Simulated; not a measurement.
def2 core potentials replace the inner electrons of Bi.

Cartesian coordinates (Å):
SMILES: C1[CH](CCC1)[Bi]([OH])[OH]
```xyz
19

O      2.8808     1.7923     1.0003
Bi     2.5459    -0.2632     0.7418
O      3.2832    -0.5383    -1.2036
C      0.4139     0.0595     0.0122
C     -0.2615    -1.1932    -0.5370
C     -1.7543    -0.8189    -0.5889
C     -1.9461     0.2986     0.4653
C     -0.5579     0.5280     1.0908
H      2.3560     2.3042     0.3723
H      2.7621    -0.0329    -1.8398
H      0.4915     0.8250    -0.7830
H      0.1457    -1.5148    -1.5074
H     -0.1148    -2.0360     0.1633
H     -2.4010    -1.6895    -0.4025
H     -2.0135    -0.4471    -1.5921
H     -2.2975     1.2235    -0.0172
H     -2.6989     0.0375     1.2242
H     -0.4489    -0.1019     1.9928
H     -0.3846     1.5671     1.4086
```
Charge 0, multiplicity 1.

Question: What is the computed HOMO–LUMO gap, LUMO and dipole moment (CAM-B3LYP-D3(BJ)/def2-TZVP // PBE0-D3(BJ)/def2-SVP)?

Answer: 
```yaml
HOMO–LUMO gap: 8.41 eV
LUMO: 0.05 eV
dipole_moment: 3.42 D
```
